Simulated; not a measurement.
Program: an electronic-structure code. Geometries: PBE0-D4/def2-TZVP. ΔE: electronic, gas phase. CBS: MP2 limit from def2 TZ/QZ plus the TZ coupled-cluster correction, frozen cores. This one scheme is used for every species. DFT in def2-TZVPP. For Ga outer-core shells are correlated without core-valence functions, which leaves a few kJ/mol of doubt a bond. Scalar relativity is left out up to krypton. Each species was taken in one conformer, which may not be the lowest.

`C[O][Ga]([NH2])[F]` + `FC1BN1` → `[NH2][Ga]([F])[C]1(F)BN1` + CH₃OH  (formal exchange of groups at a Ga–O bond)

`C[O][Ga]([NH2])[F]`:

Cartesian coordinates in Å:
```
C 0.179 -1.595 1.157
O -0.259 -0.933 -0.009
Ga 0.061 0.774 -0.317
N -0.383 1.627 -1.835
F 0.957 1.634 0.922
H -0.683 -2.012 1.686
H 0.720 -0.939 1.847
H 0.843 -2.422 0.881
H -1.067 1.235 -2.460
H -0.368 2.632 -1.871
```

`FC1BN1`:

Cartesian coordinates in Å:
```
F -0.642 1.622 -0.510
C -0.238 0.303 -0.600
B 0.933 -0.208 0.273
N -0.359 -0.449 0.598
H -0.630 -0.112 -1.526
H 2.056 -0.355 0.610
H -1.119 -0.800 1.156
```

`[NH2][Ga]([F])[C]1(F)BN1`:

```xyz
11

N     0.825   -1.182   -2.169
Ga    0.026   -0.046   -1.031
F    -1.023    1.131   -1.825
C     0.046    0.043    0.917
F     1.097   -0.735    1.432
B    -1.142    0.332    1.887
N    -0.181    1.245    1.648
H     1.486   -1.884   -1.886
H     0.717   -1.122   -3.166
H    -2.126    0.080    2.488
H     0.277    2.139    1.704
```

CH₃OH:

```xyz
6

C     0.309   -0.009    0.177
O    -0.890   -0.513   -0.366
H     0.803   -0.838    0.685
H     0.133    0.785    0.914
H     0.989    0.373   -0.594
H    -1.344    0.201   -0.816
```

Q: Is it downhill or uphill in electronic energy at CCSD(T)/CBS, and by how much? (An estimate is asked.)

A: Computed: Uphill: ΔE = +57.6 kJ/mol.

Q: What do these levels give: ωB97X-V, PBE, MP2/def2-TZVPP, SCS-MP2/def2-TZVPP, CCSD(T)/def2-TZVPP, CCSD/CBS(def2)? (Best estimate.)

A: Computed: ωB97X-V 61.1, PBE 51.8, MP2/def2-TZVPP 65.3, SCS-MP2/def2-TZVPP 68.7, CCSD(T)/def2-TZVPP 64.1, CCSD/CBS(def2) 59.7 kJ/mol.

Largest T1 diagnostic among the species: 0.014.

In def2-TZVPP, CCSD(T) changes the Hartree–Fock value by −15.9 kJ/mol (the triples alone add −2.0 kJ/mol) and MP2 changes it by −14.8 kJ/mol. The D4 term adds −3.4 kJ/mol with B3LYP and −2.0 kJ/mol with PBE0; it sums over pairs of atoms, weighted by their polarisabilities, and B3LYP, whose exchange is more repulsive, gets the larger term. From PBE to PBE0 (25 % exact exchange), in def2-TZVPP and without D4, ΔE moves by +4.5 kJ/mol.

B3LYP here is the variant with VWN-RPA as its local correlation; programs differ in this.

Wall times of runs on species here (6 to 11 atoms): PBE0-D4/def2-TZVPP single point (4 runs), 1.2 to 6 s each on 2 threads, plus one NVIDIA H100 GPU for one of the runs; wB97X-V/def2-TZVPP single point (4 runs), 4 to 9.5 s each on 2 threads, plus one NVIDIA H100 GPU for one of the runs; CCSD(T)/def2-TZVPP single point (4 runs), 6.5 to 32 s each on 2 threads, plus one NVIDIA H100 GPU for 2 of the runs; PBE0-D4/def2-TZVP relaxation (4 runs), 6 to 44 s each on 2 threads, plus one NVIDIA H100 GPU for 2 of the runs; PBE0-D4/def2-TZVP vibrational analysis (3 runs), 29 s to 1.8 min each on 2 threads, plus one NVIDIA H100 GPU for one of the runs. They ran on AMD EPYC 7R13 or Arm Neoverse V1 (where recorded). Some hosts and some GPUs were shared, and the program was a development build.
